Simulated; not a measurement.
All-electron atom: F3+ in [He] 2s2 2p2 (the NIST ground configuration). All-electron calculation, Dirac Kohn-Sham, XLYP, spin-unpolarised, spherical densities, finite nucleus; open shells are shared between the two j in proportion to 2j + 1; Fermi nuclear charge, rms radius 2.8976 fm. Program: a radial shooting solver on a logarithmic mesh with Libxc functionals.

Unscreened Slater integrals over Kohn-Sham orbitals (cm^-1). Large and small components are both included.

integral,value
"F0(2p3/2,2p3/2)",242680
"F2(2p3/2,2p3/2)",112790
"F0(2p3/2,2p1/2)",242860
"G2(2p3/2,2p1/2)",112810
"F0(2p3/2,2s1/2)",232950
"G1(2p3/2,2s1/2)",140180
"F0(2p3/2,1s1/2)",339000
"G1(2p3/2,1s1/2)",45060
"F0(2p1/2,2p1/2)",243030
"F0(2p1/2,2s1/2)",233100
"G1(2p1/2,2s1/2)",140180
"F0(2p1/2,1s1/2)",339570
"G1(2p1/2,1s1/2)",45179
"F0(2s1/2,2s1/2)",226610
"F0(2s1/2,1s1/2)",319340
"G0(2s1/2,1s1/2)",26327
"F0(1s1/2,1s1/2)",1174900

Time and hardware: the run behind this needed 0.07 s of wall time on one thread (processor not recorded).
